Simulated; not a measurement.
Results of a calculation; reference values are marked as such.
The einsteinium ion Es2+, 97 electrons, occupied as [Rn] 5f10 6d1 (not the ground configuration). Code: a radial shooting solver on a logarithmic mesh with Libxc functionals. Model: scalar-relativistic Kohn-Sham, PBE, spin-polarised, spherical densities, finite nucleus; open shells are filled with parallel spins first (spin-orbit coupling, left out, can overturn this in heavy ions); Fermi nuclear charge, rms radius 5.85 fm (estimated from 0.836 A^(1/3) + 0.57 fm).

X-ray form factor f0, the Fourier transform of the density (f0(0) = 97):

| sin(theta)/lambda (1/angstrom) | f0 (electrons) |
|---|---|
| 0.05 | 95.976 |
| 0.1 | 93.147 |
| 0.15 | 89.081 |
| 0.2 | 84.387 |
| 0.25 | 79.542 |
| 0.3 | 74.859 |
| 0.4 | 66.536 |
| 0.5 | 59.713 |
| 0.6 | 54.091 |
| 0.8 | 45.291 |
| 1 | 38.715 |
| 1.25 | 32.458 |
| 1.5 | 27.438 |
| 2 | 19.891 |

Run time: the calculation behind this needed 0.51 s of wall time on one thread (processor not recorded).
